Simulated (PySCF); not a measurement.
# Level dependence for `C[Te@TB19](C)(C)C`, C₄H₁₂Te

Geometry (Å), atoms numbered from 1 in this order:
```xyz
17

C    -0.849   -1.094   -1.223
Te    0.301    0.561   -0.458
C    -1.736    1.407    0.145
C     2.052   -0.903   -0.585
C     0.624    0.402    1.667
H    -1.794   -0.712   -1.629
H    -0.256   -1.610   -1.989
H    -1.050   -1.777   -0.387
H    -2.323    1.611   -0.765
H    -2.304    0.720    0.793
H    -1.579    2.358    0.680
H     2.238   -1.149   -1.643
H     1.861   -1.835   -0.028
H     2.954   -0.420   -0.176
H     0.122    1.239    2.168
H     0.189   -0.550    2.002
H     1.705    0.402    1.859
```

Two-component X2C with spin–orbit coupling, PySCF, PBE0-D3(BJ)/def2-SVP geometry. At PBE/pcSseg-1 (x2c-TZVPall-2c with free s on Te), spin–orbit X2C: σ(Te, atom 2), ppm = 3866; σ(C1), ppm = 159.7; Vzz(Te, atom 2), au = -4.169.

Question: How do these values move with PBE0/pcJ-1 (dyall-v2z on Te), spin–orbit X2C; B3LYP/pcJ-1 (dyall-v2z on Te), spin–orbit X2C; BHandHLYP/pcJ-1 (dyall-v2z on Te), spin–orbit X2C; KT2/pcJ-1 (dyall-v2z on Te), spin–orbit X2C; PBE/pcJ-1 (dyall-v2z on Te), spin–orbit X2C?

Answer: 
```
                                            level  σ(Te, atom 2), ppm  σ(C1), ppm  Vzz(Te, atom 2), au  basis functions
     PBE0/pcJ-1 (dyall-v2z on Te), spin–orbit X2C                4104       165.7               -4.667              349
    B3LYP/pcJ-1 (dyall-v2z on Te), spin–orbit X2C                3978       160.8               -4.592              349
BHandHLYP/pcJ-1 (dyall-v2z on Te), spin–orbit X2C                4168       167.5               -5.158              349
      KT2/pcJ-1 (dyall-v2z on Te), spin–orbit X2C                4063       167.5               -4.034              349
      PBE/pcJ-1 (dyall-v2z on Te), spin–orbit X2C                3932       160.1               -4.171              349
```

σ(Te, atom 2), ppm: from 3866 (PBE/pcSseg-1 (x2c-TZVPall-2c with free s on Te), spin–orbit X2C) to 4168 (BHandHLYP/pcJ-1 (dyall-v2z on Te), spin–orbit X2C). σ(C1), ppm: from 159.7 (PBE/pcSseg-1 (x2c-TZVPall-2c with free s on Te), spin–orbit X2C) to 167.5 (KT2/pcJ-1 (dyall-v2z on Te), spin–orbit X2C). Vzz(Te, atom 2), au: from -5.158 (BHandHLYP/pcJ-1 (dyall-v2z on Te), spin–orbit X2C) to -4.034 (KT2/pcJ-1 (dyall-v2z on Te), spin–orbit X2C).

Timing: 6 timed runs behind this (inputs of 17 atoms) took 1.7 to 5.1 min of wall time each (median 2.3 min), on one thread of various AMD EPYC, Arm Neoverse and Intel Xeon processors. Among them: KT2/pcJ-1 Te:dyall-v2z NMR shielding, 1.7 min; PBE/pcJ-1 Te:dyall-v2z NMR shielding, 2 min; PBE0/pcJ-1 Te:dyall-v2z NMR shielding, 2.7 min; B3LYP/pcJ-1 Te:dyall-v2z NMR shielding, 4.7 min; BHandHLYP/pcJ-1 Te:dyall-v2z NMR shielding, 5.1 min. This isn't a like-for-like benchmark. The hosts were shared with other jobs, which can slow a run.
